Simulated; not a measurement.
Reactions of C$_{4}$H$_{4}$Ge, SMILES `C#[C][GeH2][C]#C`.

Isolated molecules relaxed with PBE0-D4/def2-TZVP; ΔE leaves out vibrations. CCSD(T)/CBS adds triple-zeta CCSD(T) − MP2 to the extrapolated MP2 energy (def2 sets, frozen cores). This one scheme is used for every species. DFT in def2-TZVPP. Elements past krypton have def2 core potentials. For Ga, Ge, Sn outer-core shells are correlated without core-valence functions, which leaves a few kJ/mol of doubt a bond. Scalar relativity is left out up to krypton. One conformer a species, not always the lowest.

| reaction | CCSD(T)/CBS(def2) (eV) |
| --- | --- |
| `C#[C][GeH2][C]#C` + `[NH2][GaH2]` → `C#[C][GeH2][GaH][NH2]` + `C#C` | -0.29 |
| `C#[C][GeH2][C]#C` + `C[CH2][SnH3]` → `C#C[CH](C)[SnH3]` + `C#[C][GeH3]` | 0.28 |
| `C#[C][GeH2][C]#C` + `C=CC(=O)OC` → `C#CCOC(=O)C=C` + `C#[C][GeH3]` | 0.47 |
| `C#[C][GeH2][C]#C` + NH₃ → `C#CN` + `C#[C][GeH3]` | ? |
| `C#[C][GeH2][C]#C` + `N=CO` → `C#C/N=C/O` + `C#[C][GeH3]` | 0.70 |

Question: Fill in the missing values. (Best estimate.)

Answer: The calculation gave: `C#[C][GeH2][C]#C` + NH₃ → `C#CN` + `C#[C][GeH3]`: +0.83 eV.

Largest T1 diagnostic: 0.015, for `C#C/N=C/O`.

Wall-clock times of runs on species here: PBE0-D4/def2-TZVP vibrational analysis (10 runs), 6 s to 2.8 min each. They ran on 2 to 4 threads of various AMD EPYC and Arm Neoverse processors (where recorded). Some shared hosts; development build.
